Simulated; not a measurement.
Ideal-gas functions of CH3AlClFSi, SMILES `F[Si]1(Cl)[CH2][AlH]1` at 500 K and 1 bar, from a frequency run at PBE0-D4/def2-TZVP.

Molar mass 124.55 g/mol, point group C1 (symmetry number 1), electronic degeneracy 1, moments of inertia 144.704, 278.362, 358.308 u Å². Harmonic wavenumbers (cm⁻¹, unscaled): 91, 170, 221, 230, 331, 401, 427, 453, 556, 575, 747, 784, 858, 915, 1332, 1934, 2957, 3145.

Use S(trans) = R[1.5 ln M + 2.5 ln T − 1.1517]; rotational temperatures θ = 24.2544 K / I; S(rot) = R[ln(√π/σ · √(T³/θAθBθC)) + 1.5]; for each mode x = 1.438777 ν̃/T, S = R[x/(eˣ − 1) − ln(1 − e⁻ˣ)] and H = RT x/(eˣ − 1); 1 cm⁻¹ = 0.0119627 kJ/mol; R = 8.31446 J/(mol·K).

Q: By hand: the entropy, in J/(mol·K).

A: Translation 179.8. Rotation: θ = 0.1676, 0.0871, 0.0677 K, giving 123.5. Vibration, mode by mode: 19.48, 14.34, 12.22, 11.90, 9.03, 7.57, 7.11, 6.68, 5.24, 5.02, 3.39, 3.12, 2.63, 2.32, 0.89, 0.21, 0.02, 0.01, in all 111.1. Electronic 0.0. Sum 414.4 J/(mol·K).

Q: By hand: H − E and G − E in kJ/mol, counted from the electronic energy.

A: Zero-point energy ½ × 16127 × 0.0119627 = 96.5; thermal vibration 29.4; translation, rotation and pV give 4 RT = 16.6. H − E = 142.5 kJ/mol, and G − E = 142.5 − 500 × 414.4/1000 = -64.7 kJ/mol.

Vibration gives 27 % of the entropy, 19.5 J/(mol·K) of it from the mode under 150 cm⁻¹: soft modes count most, and the harmonic formula is weakest for them. The sum counts one conformer and one mirror image; others add a mixing term.

Wall-clock times of runs on this molecule (8 atoms): PBE0-D4/def2-TZVP relaxation, 65 s; PBE0-D4/def2-TZVP vibrational analysis, 3.3 min. They ran on 2 threads of Arm Neoverse V1. The hosts were shared, and the program was a development build.
